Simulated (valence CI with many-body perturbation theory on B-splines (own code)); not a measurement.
**Rf21+: calculated level list**

Method: valence CI with perturbative core correlation (CI+MBPT): five valence electrons over a frozen Dirac-Fock core [Xe] 4f14 5d10, radial functions for each j: 7 s, 7 p, 7 d, 7 f, 4 g, 2 h, with the one-electron correlation potential Σ1 (screened to all orders), the two-electron term Σ2, the three-electron term Σ3, Breit, model QED; selected single and double excitations, second order for the rest, scaled by the run's own slope (own B-spline code, finite nucleus).

No measured levels were compared; by estimate terms of the open shell hold to a few per cent of their energy, and close levels can change places. Among the levels kept, up to 1100 cm⁻¹ of a level comes from second order outside the variational space, and about a tenth of that is noise between levels of different J, which matters for small intervals. The start configuration was taken from a lighter ion of the sequence.

Levels 136 to 180 of 206, with energies above the lowest level, (5f5/2^3 6s^2) J=9/2. "Leading %" is the weight of the configuration and term that name the level; weights of strongly mixed levels are sums over their largest components and can fall short. In the jj column 3d3/2^4 stands for four electrons in 3d with j = 3/2. Lifetimes count E1, E2, E3, M1 and M2 decay at the calculated energies, and are blank where another channel may lead or the interval is too uncertain; long ones can be off by a factor of two.

| No. | Configuration | Term | J | E (cm⁻¹) | Leading % | g | Lifetime | Second component | Leading jj |
| --- | --- | --- | --- | --- | --- | --- | --- | --- | --- |
| 136 | 5f⁴6s | ⁴G | 9/2 | 237350 | 25 | 1.099 | 207 ns | 16 % 5f⁴6s ⁴H | 5f5/2^2 5f7/2^2 6s (70 %) |
| 137 | 5f²6s²6p | ⁴D° | 3/2 | 238550 | 38 | 1.304 | 91.6 μs | 26 % 5f²6s²6p ²P° | 5f5/2 5f7/2 6s^2 6p1/2 (96 %) |
| 138 | 5f⁴6s | ⁴G | 9/2 | 239140 | 26 | 1.082 | 222 ns | 22 % 5f⁴6s ⁴H | 5f5/2^2 5f7/2^2 6s (47 %) |
| 139 | 5f⁴6s | ⁴H | 11/2 | 239690 | 29 | 1.044 | 235 ns | 19 % 5f⁴6s ⁴I | 5f5/2^2 5f7/2^2 6s (79 %) |
| 140 | 5f⁴6s | ⁴H | 7/2 | 239890 | 37 | 0.909 | 109 ns | 19 % 5f⁴6s ⁴G | 5f5/2^2 5f7/2^2 6s (72 %) |
| 141 | 5f⁴6s | ²L | 15/2 | 240900 | 36 | 1.051 | 675 ns | 34 % 5f⁴6s ⁴K | 5f5/2 5f7/2^3 6s (55 %) |
| 142 | 5f⁴6s | ²K | 13/2 | 241920 | 39 | 1.037 | 269 ns | 23 % 5f⁴6s ²I | 5f5/2^2 5f7/2^2 6s (72 %) |
| 143 | 5f⁴6s | ⁴G | 11/2 | 242150 | 23 | 1.115 | 104 ns | 19 % 5f⁴6s ²I | 5f5/2^2 5f7/2^2 6s (62 %) |
| 144 | 5f⁴6s | ⁴G | 9/2 | 242620 | 50 | 1.144 | 182 ns | 10 % 5f⁴6s ⁴F | 5f5/2^2 5f7/2^2 6s (58 %) |
| 145 | 5f²6s²6p | ²F° | 7/2 | 242770 | 32 | 1.190 |  | 31 % 5f²6s²6p ⁴D° | 5f7/2^2 6s^2 6p1/2 (98 %) |
| 146 | 5f⁴6s | ⁴G | 7/2 | 242970 | 50 | 1.085 | 115 ns | 18 % 5f⁴6s ⁴F | 5f5/2^2 5f7/2^2 6s (79 %) |
| 147 | 5f⁴6s | ²M | 17/2 | 243570 | 39 | 1.082 | 771 ns | 20 % 5f⁴6s ⁴K | 5f5/2^2 5f7/2^2 6s (44 %) |
| 148 | 5f⁴6s | ²N | 19/2 | 244820 | 38 | 1.038 | 3.95 μs | 24 % 5f⁴6s ²M | 5f5/2^2 5f7/2^2 6s (76 %) |
| 149 | 5f²6s²6p | ²H° | 11/2 | 245480 | 44 | 1.071 |  | 30 % 5f²6s²6p ²I° | 5f7/2^2 6s^2 6p1/2 (67 %) |
| 150 | 5f⁴6s | ⁴H | 7/2 | 246080 | 31 | 1.030 | 134 ns | 20 % 5f⁴6s ²F | 5f5/2^2 5f7/2^2 6s (76 %) |
| 151 | 5f⁴6s | ⁴F | 7/2 | 246700 | 39 | 1.174 | 78.3 ns | 16 % 5f⁴6s ⁴G | 5f5/2^2 5f7/2^2 6s (46 %) |
| 152 | 5f⁴6s | ²H | 11/2 | 247310 | 24 | 1.054 | 175 ns | 17 % 5f⁴6s ⁴K | 5f5/2^2 5f7/2^2 6s (70 %) |
| 153 | 5f⁴6s | ²K | 13/2 | 247740 | 35 | 1.008 | 586 ns | 26 % 5f⁴6s ⁴I | 5f5/2 5f7/2^3 6s (78 %) |
| 154 | 5f⁴6s | ⁴F | 5/2 | 248240 | 27 | 1.176 | 73.8 ns | 21 % 5f⁴6s ²D | 5f5/2^2 5f7/2^2 6s (40 %) |
| 155 | 5f²6s²6p | ²G° | 9/2 | 248490 | 34 | 1.083 | 126 μs | 29 % 5f²6s²6p ²H° | 5f7/2^2 6s^2 6p1/2 (98 %) |
| 156 | 5f⁴6s | ⁴I | 9/2 | 248810 | 43 | 0.951 | 21.0 ns | 19 % 5f⁴6s ⁴F | 5f5/2^2 5f7/2^2 6s (70 %) |
| 157 | 5f⁴6s | ⁴G | 11/2 | 249350 | 30 | 1.076 | 158 ns | 17 % 5f⁴6s ²H | 5f5/2^2 5f7/2^2 6s (68 %) |
| 158 | 5f⁴6s | ⁴G | 5/2 | 249630 | 33 | 0.914 | 119 ns | 22 % 5f⁴6s ²F | 5f5/2^2 5f7/2^2 6s (77 %) |
| 159 | 5f⁴6s | ⁴K | 15/2 | 250090 | 59 | 1.091 | 96.4 ns | 22 % 5f⁴6s ⁴I | 5f5/2^2 5f7/2^2 6s (89 %) |
| 160 | 5f²6s²6p | ²I° | 13/2 | 250340 | 35 | 1.053 | 111 μs | 34 % 5f²6s²6p ²K° | 5f7/2^2 6s^2 6p1/2 (83 %) |
| 161 | 5f⁴6s | ⁴K | 17/2 | 250690 | 55 | 1.123 | 84.6 ns | 43 % 5f⁴6s ²L | 5f5/2^2 5f7/2^2 6s (93 %) |
| 162 | 5f⁴6s | ²H | 9/2 | 251970 | 34 | 1.056 | 181 ns | 22 % 5f⁴6s ⁴H | 5f5/2^2 5f7/2^2 6s (68 %) |
| 163 | 5f⁴6s | ⁴F | 3/2 | 252160 | 33 | 0.986 | 107 ns | 31 % 5f⁴6s ⁴D | 5f5/2^2 5f7/2^2 6s (82 %) |
| 164 | 5f⁴6s | ⁴P | 1/2 | 252350 | 41 | 2.127 | 176 ns | 23 % 5f⁴6s ⁶D | 5f5/2^2 5f7/2^2 6s (74 %) |
| 165 | 5f⁴6s | ²G | 7/2 | 252570 | 32 | 1.011 | 60.5 ns | 16 % 5f⁴6s ⁴G | 5f5/2^2 5f7/2^2 6s (69 %) |
| 166 | 5f⁴6s | ⁴H | 13/2 | 254330 | 35 | 1.118 | 244 ns | 24 % 5f⁴6s ⁴I | 5f5/2 5f7/2^3 6s (62 %) |
| 167 | 5f⁴6s | ⁴I | 15/2 | 254410 | 45 | 1.049 | 450 ns | 26 % 5f⁴6s ²L | 5f5/2 5f7/2^3 6s (88 %) |
| 168 | 5f⁴6s | ⁴F | 7/2 | 255100 | 30 | 1.187 | 147 ns | 21 % 5f⁴6s ⁴D | 5f5/2 5f7/2^3 6s (65 %) |
| 169 | 5f⁴6s | ⁴D | 5/2 | 255660 | 31 | 1.118 | 119 ns | 22 % 5f⁴6s ⁴F | 5f5/2^2 5f7/2^2 6s (71 %) |
| 170 | 5f⁴6s | ⁴L | 19/2 | 255800 | 46 | 1.084 | 7.34 μs | 20 % 5f⁴6s ²M | 5f5/2 5f7/2^3 6s (78 %) |
| 171 | 5f⁴6s | ²D | 5/2 | 256570 | 23 | 1.173 | 121 ns | 20 % 5f⁴6s ⁴P | 5f5/2^2 5f7/2^2 6s (48 %) |
| 172 | 5f⁴6s | ⁴G | 9/2 | 256700 | 32 | 1.098 | 53.3 ns | 14 % 5f⁴6s ²H | 5f5/2 5f7/2^3 6s (58 %) |
| 173 | 5f⁴6s | ⁴G | 11/2 | 257800 | 44 | 1.161 | 55.0 ns | 22 % 5f⁴6s ⁴H | 5f5/2^2 5f7/2^2 6s (60 %) |
| 174 | 5f⁴6s | ⁴D | 3/2 | 258890 | 30 | 1.161 | 153 ns | 23 % 5f⁴6s ⁴P | 5f5/2 5f7/2^3 6s (77 %) |
| 175 | 5f⁴6s | ²P | 1/2 | 258900 | 55 | 0.487 | 112 ns | 33 % 5f⁴6s ⁴D | 5f5/2 5f7/2^3 6s (78 %) |
| 176 | 5f³6s6p | ⁶K | 9/2 | 258990 | 20 | 0.935 | 4.74 ns | 14 % 5f⁴6s ⁴G | 5f5/2^3 6s 6p1/2 (40 %) |
| 177 | 5f⁴6s | ⁴G | 11/2 | 259460 | 24 | 1.107 | 200 ns | 20 % 5f⁴6s ²I | 5f5/2 5f7/2^3 6s (56 %) |
| 178 | 5f³6s6p | ⁶K | 9/2 | 260290 | 24 | 0.912 | 2.51 ns | 12 % 5f⁴6s ⁴F | 5f5/2^3 6s 6p1/2 (42 %) |
| 179 | 5f⁴6s | ²L | 15/2 | 260300 | 51 | 1.020 | 158 ns | 31 % 5f⁴6s ²K | 5f5/2^2 5f7/2^2 6s (92 %) |
| 180 | 5f⁴6s | ²I | 13/2 | 260760 | 29 | 1.079 | 95.4 ns | 22 % 5f⁴6s ⁴I | 5f5/2^2 5f7/2^2 6s (79 %) |

Where two levels of one J and parity lie close, their mixing, g and order are uncertain.

The calculation behind this took 29 min of wall time on one thread of Intel Xeon at 2.3 GHz. The host was shared, so the time is rough.
